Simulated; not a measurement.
Correlation energies from several functionals, in hartree. Species: C2+ [He] 2s2; K [Ar] 4s1; Sb3+ [Kr] 4d10 5s2; Ag [Kr] 4d10 5s1. All-electron calculation, non-relativistic Kohn-Sham, LDA (Slater exchange, Perdew-Wang correlation), spin-polarised, spherical densities, point nucleus. Program: a radial shooting solver on a logarithmic mesh with Libxc functionals. Every spin shell is full or empty, so the densities are truly spherical. Functionals are evaluated on that one density, not self-consistently.

\begin{tabular}{lrrrr}
functional & C2+ & K & Sb3+ & Ag \\ \hline
PW92 & -0.27352 & -1.4887 & -4.7273 & -4.4411 \\
VWN5 & -0.27467 & -1.4955 & -4.7480 & -4.4608 \\
PZ & -0.27326 & -1.4861 & -4.7261 & -4.4386 \\
Wigner & -0.19944 & -0.94794 & -2.5873 & -2.4924 \\
Chachiyo & -0.26767 & -1.4626 & -4.6671 & -4.3808 \\
PBE & -0.095702 & -0.72985 & -2.6214 & -2.4714 \\
PBEsol & -0.11792 & -0.84865 & -2.9667 & -2.7997 \\
LYP & -0.11461 & -0.78206 & -2.4956 & -2.3654 \\
P86 & -0.10753 & -0.83301 & -2.9720 & -2.8005 \\
AM05 & -0.23984 & -1.3532 & -4.4062 & -4.1324 \\
OP (B88) & -0.12149 & -0.75285 & -2.4268 & -2.2946 \\
TPSS & -0.097478 & -0.73259 & -2.6240 & -2.4723 \\
revTPSS & -0.10251 & -0.75003 & -2.6535 & -2.5033 \\
SCAN & -0.096213 & -0.72315 & -2.6193 & -2.4770 \\
B95 & -0.11615 & -0.85383 & -3.2233 & -2.9947 \\
\end{tabular}

Time and hardware: 4 timed runs behind this took 0.12 to 0.32 s of wall time each, on one thread (processor not recorded).
